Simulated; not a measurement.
Reactions of `CO[SiH](C)N`.

Isolated molecules relaxed with PBE0-D4/def2-TZVP; ΔE leaves out vibrations. CCSD(T)/CBS adds triple-zeta CCSD(T) − MP2 to the extrapolated MP2 energy (def2 sets, frozen cores). This one scheme is used for every species. Triplets are unrestricted, without spin–orbit coupling. For Br, Se outer-core shells are correlated without core-valence functions, which leaves a few kJ/mol of doubt a bond. Scalar relativity is left out up to krypton. One conformer a species, not always the lowest.

(1) Order these by ΔE at CCSD(T)/CBS, lowest first. (Best estimate.)
A. `CO[SiH](C)N` → `[CH2]` (triplet) + `CO[SiH2]N`
B. `CO[SiH](C)N` → CH₃NH₂ + `CO[SiH]`
C. `CO[SiH](C)N` + CH₃NH₂ → `CN[SiH](C)N` + CH₃OH
D. `CO[SiH](C)N` → `C[SiH2]NCO`
E. `CO[SiH](C)N` + H₂Se → `CO[SiH](C)[SeH]` + NH₃
F. `CO[SiH](C)N` → `[CH2]` (triplet) + `C[SiH](N)O`
G. `CO[SiH](C)N` → `NCOC[SiH3]`
H. `CO[SiH](C)N` + HBr → `CO[SiH](N)Br` + CH₄

Largest T1 diagnostic: 0.015, for `CO[SiH]`.

Results:

(1) H (-113.3 kJ/mol), E (-14.7 kJ/mol), C (+44.4 kJ/mol), D (+152.2 kJ/mol), G (+306.5 kJ/mol), B (+334.3 kJ/mol), F (+377.3 kJ/mol), A (+481.4 kJ/mol).

Wall times of runs on species here: PBE0-D4/def2-TZVP relaxation (16 runs), 0.85 to 47 s each. They ran on 2 to 4 threads of various AMD EPYC, Arm Neoverse and Intel Xeon processors (where recorded), plus one NVIDIA H100 GPU for 3 of the runs. Some shared hosts and GPUs; development build.
